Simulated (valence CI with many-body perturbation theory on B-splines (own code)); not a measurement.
**E1 transitions of Ds XCVIII**

Computed by relativistic CI+MBPT: three valence electrons over a frozen Dirac-Fock core [Ne], a basis of 11 s, 11 p, 9 d, 7 f, 5 g, 2 h, 1 i functions for each j, with the one-electron correlation potential Σ1 (screened to all orders), the two-electron term Σ2, the three-electron term Σ3, Breit, model QED; selected single and double excitations, second order for the rest (own B-spline code, finite nucleus).

No measured spectrum was set against this ion. As an estimate, large intervals hold to a few tenths of a per cent, small ones and those within an open d or f shell to about a per cent.

Lines 201 to 243 of 243 in falling wavelength, among levels below 7271.2 eV, chosen from the strongest by gf and those to the six lowest levels. Wavelengths and rates use the calculated energies. Electric multipoles are in the length gauge, E1 and E2 with the static RPA response of the core. Weak lines are less certain than strong ones. Lines between different terms over intervals too small for the method are left out, as are lines whose strength nearly cancels. The highest levels of a list are the least certain.

Levels are named by their leading jj configuration (3d3/2^4 stands for four electrons in 3d with j = 3/2), which in mixed levels can hold well under half, so a name can repeat and another be missing. Letters in brackets count levels of one name in rising energy.

```tsv
λ vac (Å)	Upper	Lower	A (s⁻¹)	S (a.u.) with core polarisation	S without
3.434	(3s 3p3/2 3d5/2) J=3/2 [a]	(3s 3p1/2 3p3/2) J=5/2	1.08e+10	8.66e-07	8.78e-07
3.425	(3s 3p3/2 3d5/2) J=5/2 [a]	(3s 3p1/2 3p3/2) J=3/2 [a]	5.60e+09	6.66e-07	6.73e-07
3.421	(3s 3p3/2 3d5/2) J=1/2	(3s 3p1/2 3p3/2) J=3/2 [b]	4.95e+11	1.95e-05	1.98e-05
3.410	(3s 3p3/2 3d5/2) J=7/2 [b]	(3s 3p1/2 3p3/2) J=5/2	6.54e+11	1.02e-04	1.03e-04
3.404	(3s 3p3/2 3d5/2) J=3/2 [a]	(3s 3p1/2 3p3/2) J=3/2 [a]	2.98e+11	2.32e-05	2.35e-05
3.400	(3s 3p3/2 3d5/2) J=5/2 [b]	(3s 3p1/2 3p3/2) J=3/2 [b]	4.60e+11	5.35e-05	5.41e-05
3.382	(3s 3p3/2 3d5/2) J=3/2 [b]	(3s 3p1/2 3p3/2) J=5/2	4.29e+11	3.28e-05	3.31e-05
3.379	(3s 3p3/2 3d5/2) J=5/2 [b]	(3s 3p1/2 3p3/2) J=5/2	1.60e+11	1.83e-05	1.85e-05
3.372	(3p1/2 3p3/2 3d3/2) J=5/2 [a]	(3s^2 3p3/2) J=3/2	2.23e+10	2.53e-06	2.57e-06
3.353	(3s 3p3/2 3d5/2) J=3/2 [b]	(3s 3p1/2 3p3/2) J=3/2 [a]	1.07e+10	7.97e-07	8.06e-07
3.350	(3s 3p3/2 3d5/2) J=5/2 [b]	(3s 3p1/2 3p3/2) J=3/2 [a]	1.08e+11	1.20e-05	1.21e-05
3.344	(3p1/2 3d3/2^2) J=5/2	(3s 3p1/2 3p3/2) J=3/2 [b]	7.89e+10	8.74e-06	8.86e-06
3.324	(3p1/2^2 3d3/2) J=3/2	(3s^2 3p1/2) J=1/2	4.46e+10	3.23e-06	3.29e-06
3.323	(3p1/2 3d3/2^2) J=5/2	(3s 3p1/2 3p3/2) J=5/2	1.75e+10	1.90e-06	1.92e-06
3.317	(3s 3d3/2^2) J=3/2	(3s^2 3p3/2) J=3/2	9.68e+09	6.97e-07	7.12e-07
3.311	(3p1/2 3p3/2 3d3/2) J=5/2 [b]	(3s^2 3p3/2) J=3/2	9.97e+10	1.07e-05	1.09e-05
3.305	(3p1/2 3p3/2 3d3/2) J=1/2 [b]	(3s^2 3p3/2) J=3/2	2.28e+10	8.13e-07	8.31e-07
3.295	(3p1/2 3d3/2^2) J=5/2	(3s 3p1/2 3p3/2) J=3/2 [a]	1.20e+10	1.27e-06	1.29e-06
3.280	(3p1/2 3p3/2 3d3/2) J=3/2 [b]	(3s^2 3p3/2) J=3/2	2.49e+10	1.74e-06	1.76e-06
3.274	(3p1/2 3d3/2^2) J=1/2	(3s 3p1/2 3p3/2) J=3/2 [b]	1.23e+10	4.26e-07	4.37e-07
3.271	(3p1/2 3d3/2^2) J=3/2	(3s 3p1/2 3p3/2) J=3/2 [b]	5.71e+10	3.95e-06	4.01e-06
3.260	(3s 3d3/2^2) J=5/2	(3s^2 3p3/2) J=3/2	3.01e+10	3.08e-06	3.11e-06
3.252	(3p1/2 3d3/2^2) J=3/2	(3s 3p1/2 3p3/2) J=5/2	1.47e+09	9.96e-08	1.01e-07
3.225	(3p1/2 3d3/2^2) J=3/2	(3s 3p1/2 3p3/2) J=3/2 [a]	2.33e+09	1.54e-07	1.55e-07
2.936	(3p1/2 3p3/2 3d5/2) J=5/2 [a]	(3s^2 3p3/2) J=3/2	1.30e+09	9.71e-08	9.84e-08
2.910	(3p1/2 3p3/2 3d5/2) J=1/2	(3s^2 3p3/2) J=3/2	6.26e+09	1.52e-07	1.54e-07
2.910	(3s 3d3/2 3d5/2) J=5/2 [a]	(3s^2 3p3/2) J=3/2	1.57e+09	1.15e-07	1.16e-07
2.878	(3s 3d3/2 3d5/2) J=5/2 [b]	(3s^2 3p3/2) J=3/2	7.93e+09	5.59e-07	5.67e-07
2.868	(3s 3d3/2 3d5/2) J=3/2 [b]	(3s^2 3p3/2) J=3/2	6.92e+09	3.23e-07	3.26e-07
2.859	(3s 3d3/2 3d5/2) J=1/2	(3s^2 3p3/2) J=3/2	2.87e+10	6.63e-07	6.70e-07
2.148	(3p1/2 3p3/2^2) J=3/2	(3s 3p1/2^2) J=1/2	3.05e+09	5.98e-08	6.01e-08
2.140	(3s 3p3/2 3d3/2) J=3/2 [a]	(3s 3p1/2^2) J=1/2	1.04e+10	2.02e-07	2.04e-07
2.136	(3p1/2 3p3/2^2) J=1/2	(3s 3p1/2^2) J=1/2	4.62e+10	4.45e-07	4.48e-07
2.134	(3s 3p3/2^2) J=1/2	(3s^2 3p1/2) J=1/2	4.92e+10	4.72e-07	4.75e-07
2.129	(3s 3p3/2^2) J=3/2	(3s^2 3p1/2) J=1/2	1.82e+10	3.47e-07	3.50e-07
2.118	(3s 3p3/2 3d3/2) J=3/2 [b]	(3s 3p1/2^2) J=1/2	5.57e+09	1.04e-07	1.05e-07
1.951	(3s 3p3/2 3d5/2) J=1/2	(3s 3p1/2^2) J=1/2	1.17e+10	8.55e-08	8.68e-08
1.946	(3s 3p3/2 3d5/2) J=3/2 [b]	(3s 3p1/2^2) J=1/2	7.26e+09	1.06e-07	1.07e-07
1.773	(3p1/2 3p3/2 3d5/2) J=1/2	(3s^2 3p1/2) J=1/2	1.10e+10	6.08e-08	6.17e-08
1.771	(3p1/2 3p3/2 3d5/2) J=3/2 [b]	(3s^2 3p1/2) J=1/2	1.56e+10	1.71e-07	1.73e-07
1.770	(3s 3d3/2 3d5/2) J=3/2 [a]	(3s^2 3p1/2) J=1/2	9.00e+09	9.86e-08	9.95e-08
1.758	(3s 3d3/2 3d5/2) J=3/2 [b]	(3s^2 3p1/2) J=1/2	7.83e+10	8.40e-07	8.48e-07
1.754	(3s 3d3/2 3d5/2) J=1/2	(3s^2 3p1/2) J=1/2	8.72e+10	4.65e-07	4.69e-07
```

Time and hardware: the calculation behind this needed 83 s of wall time on one thread of Arm Neoverse V2. The host was shared with other jobs, which can slow a run.
